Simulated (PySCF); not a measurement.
The aim was a calculation of As (SMILES [As+]), charge +1, triplet with M06/STO-3G (PySCF).

Input for PySCF:
```python
from pyscf import gto, scf, dft

mol = gto.Mole()
mol.atom = '''
As    0.00000000    0.00000000    0.00000000
As    0.00000000    0.00000000    0.00000000
'''
mol.basis = 'sto-3g'
mol.charge = 1
mol.spin = 2
mol.verbose = 4
mol.build()

mf = dft.UKS(mol)
mf.xc = 'm06'
mf.kernel()
mf.analyze()
```

What the program printed (banner, timings and long lists left out):

```
Traceback (most recent call last):
  File "input.py", line 12, in <module>
  File "site-packages/pyscf/gto/mole.py", line 2604, in build
  File "site-packages/pyscf/gto/mole.py", line 2392, in nelec
RuntimeError: Electron number 65 and spin 2 are not consistent
Note mol.spin = 2S = Nalpha - Nbeta, not 2S+1
```

Problem. Find the mistake and give the fix.

Solution. The line of atom 1 was pasted twice. The program stops before any SCF cycle: `RuntimeError: Electron number 65 and spin 2 are not consistent`. Mend: delete the second copy.
```diff
 mol.atom = '''
-As    0.00000000    0.00000000    0.00000000
```
The mended run converges to -2210.18029 Eh.
